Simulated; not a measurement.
The numbers below are computed, except where a source is named.
Species: Pa LXXI. Configuration: [Ar] 3d3. Code: a radial shooting solver on a logarithmic mesh with Libxc functionals. Model: Dirac Kohn-Sham, PBE, spin-unpolarised, spherical densities, point nucleus; open shells are shared between the two j in proportion to 2j + 1.

Unscreened Slater integrals over Kohn-Sham orbitals (cm^-1). Large and small components are both included.

F0(3d5/2,3d5/2): 1507100
F2(3d5/2,3d5/2): 782430
F4(3d5/2,3d5/2): 507000
F0(3d5/2,3d3/2): 1533400
F2(3d5/2,3d3/2): 789860
G2(3d5/2,3d3/2): 764910
G4(3d5/2,3d3/2): 495270
F0(3d5/2,3p3/2): 1391400
F2(3d5/2,3p3/2): 661410
G1(3d5/2,3p3/2): 678600
G3(3d5/2,3p3/2): 460890
F0(3d5/2,3p1/2): 1479300
G3(3d5/2,3p1/2): 527870
F0(3d3/2,3d3/2): 1561900
F2(3d3/2,3d3/2): 799810
F0(3d3/2,3p3/2): 1412000
F2(3d3/2,3p3/2): 657310
G1(3d3/2,3p3/2): 657400
G3(3d3/2,3p3/2): 446100
F0(3d3/2,3p1/2): 1504600
G1(3d3/2,3p1/2): 813280
F0(3p3/2,3p3/2): 1326400
F2(3p3/2,3p3/2): 655260
F0(3p3/2,3p1/2): 1396500
G2(3p3/2,3p1/2): 646660
F0(3p1/2,3p1/2): 1485500

Timing: the calculation behind this took 0.08 s of wall time on one thread (processor not recorded).
